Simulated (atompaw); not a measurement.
PBE PAW (atompaw) dataset for nitrogen, non-relativistic all-electron reference.

* Element: N
* Generator: atompaw 4.2.0.5
* Type: PAW
* Functional: PBE
* Relativity: non-relativistic
* Frozen core: none
* Valence charge: 7
* Reference configuration: 1s2 2s2 2p3
* Partial waves: 1s (bound); 2s (bound); 2p (bound); 2p channel at 2.55 Ry; 3d channel at 0.05 Ry; 3d channel at 0.55 Ry
* Local potential: ultrasoft scheme with l = 3 at 0 Ry, radius 2.15 bohr
* Core correction: none
* Augmentation charge: sinc compensation charge, radius 2.55 bohr; PAW radius 2.70 bohr; waves and projectors: bloechl

Q: Does the generator finish with these settings?

A: No. atompaw 4.2.0.5 stopped with "atompaw: terminating projector 1000": the iteration for the Blöchl projector did not settle.

The atompaw run behind this lasted 0.22 s of wall time on one thread (processor not recorded).
